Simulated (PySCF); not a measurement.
Core levels of `[F][La]([F])[F]`, F₃La

Bonds: La1-F2 2.142 Å, La1-F3 2.138 Å, La1-F4 2.141 Å.

Calculated values (PySCF 2.14.0): core levels, PBE0/pcJ-1 (dyall-v2z on La), no solvent, Gaussian nuclear model, structure from PBE0-D3(BJ)/def2-SVP.

Spinor energies are not binding energies: they lack relaxation and carry the functional's self-interaction error, while the splittings of deep shells compare well with spectra.

(1) List the spinor energies −ε of La1 between 25 eV and 9 keV with their spin–orbit splittings (two-component X2C with spin–orbit coupling (screened-nuclear two-electron part)).

(2) What binding energies does ΔSCF with one localised hole give?

Answers

(1) 
```
shell  −ε (eV)  splitting (eV)
   2s   6199.3                
2p1/2   5842.6          412.40
2p3/2   5430.2                
   3s   1337.5                
3p1/2   1187.0           81.13
3p3/2   1105.9                
3d3/2    843.2           17.16
3d5/2    826.0                
   4s   274.83                
4p1/2   218.84           17.32
4p3/2   201.52                
4d3/2   109.19            3.02
4d5/2   106.17                
   5s    41.44                
5p1/2    26.02            2.39
```

(2) 
| atom | line | binding energy (eV) | −ε less binding energy (eV) | partner line (eV) |
| --- | --- | --- | --- | --- |
| La1 | 3d5/2 | 842.02 | -15.99 | 3d3/2 859.18 |

−ε falls short of the binding energy where the functional's self-interaction lifts the orbital by more than relaxation lowers the ion. The partner line adds the orbital splitting. Absolute values are off by a few eV, shifts between compounds are better.

Timing: the PySCF run behind this (4 atoms in its input) took 60 s of wall time on one thread of Arm Neoverse V2, with a peak memory of 0.93 GiB. The host was shared with other jobs.
